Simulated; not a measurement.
Reactions of CH₂F₂SSi (`F[Si]1(F)CS1`).

Isolated molecules relaxed with PBE0-D4/def2-TZVP; ΔE leaves out vibrations. CCSD(T)/CBS adds triple-zeta CCSD(T) − MP2 to the extrapolated MP2 energy (def2 sets, frozen cores). This one scheme is used for every species. Double bonds are as drawn, so ΔE can hold a change between cis and trans. Functionals use def2-TZVPP. Elements past krypton have def2 core potentials. For Br, Ge, I outer-core shells are correlated without core-valence functions, which leaves a few kJ/mol of doubt a bond. Scalar relativity is left out up to krypton. Each species was taken in one conformer, which may not be the lowest.

```json
{"reaction": "`F[Si]1(F)CS1` + `[F][Ge]([SiH3])([SH])[Cl]` → `F[Si]1([SiH3])CS1` + `[F][Ge]([F])([SH])[Cl]`", "CCSD(T)/CBS(def2) (kJ/mol)": "93"}
{"reaction": "`F[Si]1(F)CS1` + `[CH3][Al]([SiH3])[BH]O` → `F[Si]1([SiH3])CS1` + `[CH3][Al]([F])[BH]O`", "CCSD(T)/CBS(def2) (kJ/mol)": "-67"}
{"reaction": "`F[Si]1(F)CS1` + `[GeH3][I]` → `F[Si]1([GeH3])CS1` + `FI`", "CCSD(T)/CBS(def2) (kJ/mol)": "352"}
{"reaction": "`F[Si]1(F)CS1` + `C=C(C)Cl` → `F[SiH]1CS1` + `C=C(Cl)CF`", "CCSD(T)/CBS(def2) (kJ/mol)": "?"}
{"reaction": "`F[Si]1(F)CS1` + `C/C=N/CF` → `C[Si]1(F)CS1` + `F/C=N\\CF`", "CCSD(T)/CBS(def2) (kJ/mol)": "148"}
{"reaction": "`F[Si]1(F)CS1` + `NBO` → `N[Si]1(F)CS1` + `OBF`", "CCSD(T)/CBS(def2) (kJ/mol)": "29"}
{"reaction": "`F[Si]1(F)CS1` + `C[CH]([GeH3])Br` → `F[Si]1([GeH3])CS1` + `CC(F)Br`", "CCSD(T)/CBS(def2) (kJ/mol)": "?"}
```

Task: Fill in the missing values. (An estimate is asked.)

Result: The calculation gave: `F[Si]1(F)CS1` + `C=C(C)Cl` → `F[SiH]1CS1` + `C=C(Cl)CF`: +225.9 kJ/mol; `F[Si]1(F)CS1` + `C[CH]([GeH3])Br` → `F[Si]1([GeH3])CS1` + `CC(F)Br`: +170.5 kJ/mol.

Largest T1 diagnostic: 0.014, for `[CH3][Al]([SiH3])[BH]O`.

Wall-clock times of runs on species here (2 to 13 atoms): PBE0-D4/def2-TZVPP single point (20 runs), 0.76 to 6 s each; PBE0-D4/def2-TZVP vibrational analysis (15 runs), 11 s to 4.4 min each. They ran on 2 to 4 threads of various AMD EPYC, Arm Neoverse and Intel Xeon processors (where recorded). Some hosts were shared with other jobs. The program was a development build.
